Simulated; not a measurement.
A set of 12 reactions (substitution), with CCSD(T)/CBS values in kJ/mol:

```json
{"reaction": "`C=C[Te][SiH2]C` + `[Cl][InH][SeH]` → `C[Se][InH][Cl]` + `C=C[Te][SiH3]`", "ΔE": "52.4"}
{"reaction": "`C[SiH](O)S` + `[OH][Sn][Br]` → `C[O][Sn][Br]` + `O[SiH2]S`", "ΔE": "97.0"}
{"reaction": "`S=C[CH2][GeH3]` + H₂Te → `[GeH3][CH2][TeH]` + `C=S`", "ΔE": "22.7"}
{"reaction": "`CC(=O)C(=N)Br` + `O[SiH](O)S` → `CS[SiH](O)O` + `N=C(Br)C=O`", "ΔE": "42.4"}
{"reaction": "`C[SiH2][SiH2]Br` + `C=C(C)C(=O)O` → `C=C(C)C(=O)OC` + `[SiH3][SiH2]Br`", "ΔE": "84.0"}
{"reaction": "`C[O][W]([NH2])(=[O])=[S]` + `NB(F)[SiH2]Cl` → `CNB(F)[SiH2]Cl` + `[NH2][W](=[O])([OH])=[S]`", "ΔE": "-14.0"}
{"reaction": "`[BH2][Al]([CH3])[CH2]C` + `B[SeH]` → `B[Se]CC` + `[BH2][AlH][CH3]`", "ΔE": "19.9"}
{"reaction": "`CCC(O)S` + `C[SiH](O)F` → `CCO[SiH](C)F` + `OCS`", "ΔE": "67.7"}
{"reaction": "`C=CC(C)Cl` + `N=C=C=O` → `CN=C=C=O` + `C=CCCl`", "ΔE": "26.4"}
{"reaction": "`N=C(O)CCO` + `PS` → `OCSP` + `CC(=N)O`", "ΔE": "5.7"}
{"reaction": "`CBNCO` + `[NH2][AlH][SiH2]S` → `CS[SiH2][AlH][NH2]` + `BNCO`", "ΔE": "57.6"}
{"reaction": "`C[O][AlH][NH2]` + `OC(=S)S` → `CSC(O)=S` + `[NH2][AlH][OH]`", "ΔE": "-56.3"}
```

Calculated with an electronic-structure code (gas phase, PBE0-D4/def2-TZVP geometries, no zero-point term in ΔE). CCSD(T)/CBS adds triple-zeta CCSD(T) − MP2 to the extrapolated MP2 energy (def2 sets, frozen cores). This one scheme is used for every species. DFT in def2-TZVPP. B3LYP here is the variant with VWN-RPA as its local correlation; programs differ in this. def2 core potentials past Kr. For Br, Ge, In, Se, Sn, Te, W outer-core shells are correlated without core-valence functions, which leaves a few kJ/mol of doubt a bond. Scalar relativity is left out up to krypton. One conformer a species, not always the lowest.

Task: Give the mean, mean absolute and largest difference (level minus CCSD(T)/CBS, kJ/mol) for: PBE-D4, PBE0-D4, B3LYP-D4, ωB97X-V, B2PLYP, PBE, PBE0, HF/def2-TZVPP, MP2/def2-TZVPP, SCS-MP2/def2-TZVPP, CCSD/def2-TZVPP, CCSD(T)/def2-TZVPP, HF/def2-QZVPP, HF/CBS(def2). (An estimate is asked.)

Result: the program gave:
```json
{"level": "PBE-D4", "mean": "-1.2", "mean absolute": "4.4", "largest": "16.5"}
{"level": "PBE0-D4", "mean": "0.8", "mean absolute": "3.5", "largest": "16.0"}
{"level": "B3LYP-D4", "mean": "-1.4", "mean absolute": "6.1", "largest": "13.0"}
{"level": "ωB97X-V", "mean": "0.3", "mean absolute": "4.1", "largest": "10.6"}
{"level": "B2PLYP", "mean": "-0.5", "mean absolute": "4.5", "largest": "-9.1"}
{"level": "PBE", "mean": "-1.0", "mean absolute": "5.0", "largest": "16.3"}
{"level": "PBE0", "mean": "0.9", "mean absolute": "4.3", "largest": "15.7"}
{"level": "HF/def2-TZVPP", "mean": "-0.1", "mean absolute": "9.4", "largest": "26.6"}
{"level": "MP2/def2-TZVPP", "mean": "1.0", "mean absolute": "2.3", "largest": "5.2"}
{"level": "SCS-MP2/def2-TZVPP", "mean": "-0.9", "mean absolute": "2.9", "largest": "5.1"}
{"level": "CCSD/def2-TZVPP", "mean": "1.4", "mean absolute": "3.4", "largest": "10.0"}
{"level": "CCSD(T)/def2-TZVPP", "mean": "0.7", "mean absolute": "2.5", "largest": "5.8"}
{"level": "HF/def2-QZVPP", "mean": "-0.4", "mean absolute": "9.4", "largest": "26.4"}
{"level": "HF/CBS(def2)", "mean": "-0.4", "mean absolute": "9.4", "largest": "26.3"}
```

The largest T1 diagnostic in the set is 0.022, for `[NH2][W](=[O])([OH])=[S]` (customary mark 0.02).

CCSD(T)/CBS is a level of theory with its own doubt, and the functionals carry their triple-zeta basis error, so these figures describe this set and don't rank the functionals.

Wall times of runs on species here (3 to 15 atoms): PBE-D4/def2-TZVPP single point (48 runs), 0.3 to 8 s each on 2 to 4 threads, plus one NVIDIA H100 GPU for 5 of the runs; B3LYP-D4/def2-TZVPP single point (48 runs), 0.35 to 11 s each on 2 to 4 threads, plus one NVIDIA H100 GPU for 5 of the runs; wB97X-V/def2-TZVPP single point (48 runs), 0.75 to 16 s each on 2 to 4 threads, plus one NVIDIA H100 GPU for 5 of the runs; CCSD(T)/def2-QZVPP single point (6 runs), 3 s to 3.2 min each on 2 threads, plus one NVIDIA H100 GPU for 2 of the runs; PBE0-D4/def2-TZVP relaxation (48 runs), 1.4 s to 2.2 min each on 2 to 4 threads, plus one NVIDIA H100 GPU for 5 of the runs; PBE0-D4/def2-TZVP vibrational analysis (34 runs), 1.5 s to 4.5 min each on 2 to 4 threads, plus one NVIDIA H100 GPU for 2 of the runs. They ran on various AMD EPYC, Arm Neoverse and Intel Xeon processors (where recorded). Some hosts and some GPUs were shared, so the times are rough. The program was a development build.
